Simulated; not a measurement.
Reactions of CH6SSeSi, SMILES `C[Se][SiH2]S`.

Computed with an electronic-structure code on PBE0-D4/def2-TZVP structures; ΔE is electronic, products minus reactants. CCSD(T)/CBS is the MP2 limit (def2-TZVPP, def2-QZVPP) plus CCSD(T) − MP2 in def2-TZVPP, frozen cores. This one scheme is used for every species. For Se outer-core shells are correlated without core-valence functions, which leaves a few kJ/mol of doubt a bond. Scalar relativity is left out up to krypton. One conformer a species, not always the lowest.

(1) Order these by ΔE at CCSD(T)/CBS, lowest first. (Estimate.)
A. `C[Se][SiH2]S` + `OB[SiH3]` → `CB(O)[SiH3]` + `S[SiH2][SeH]`
B. `C[Se][SiH2]S` + `N[SiH3]` → `[SiH3]N[SiH2]S` + `C[SeH]`
C. `C[Se][SiH2]S` + `BCS` → `B[Se]C` + `SC[SiH2]S`
D. `C[Se][SiH2]S` + `CC[SiH2]O` → `C[Se]C` + `O[SiH2]C[SiH2]S`
E. `C[Se][SiH2]S` + `CCOC=O` → `O=COC[SiH2]S` + `C[Se]C`
F. `C[Se][SiH2]S` + `C=CCl` → `C=C(Cl)[SiH2]S` + `C[SeH]`
G. `C[Se][SiH2]S` + `OCO` → `OCO[SiH2]S` + `C[SeH]`
H. `C[Se][SiH2]S` + `C1=CC1` → `S[SiH2]C1=CC1` + `C[SeH]`

Largest T1 diagnostic: 0.015, for `O=COC[SiH2]S`.

Answers

(1) A (-50.8 kJ/mol), C (-34.6 kJ/mol), G (-26.0 kJ/mol), B (+2.6 kJ/mol), H (+42.6 kJ/mol), D (+50.8 kJ/mol), F (+64.9 kJ/mol), E (+101.3 kJ/mol).

Wall times of runs on species here: PBE0-D4/def2-TZVP vibrational analysis (13 runs), 9.5 s to 3.3 min each. They ran on 2 to 4 threads of various AMD EPYC, Arm Neoverse and Intel Xeon processors (where recorded). Some shared hosts; development build.
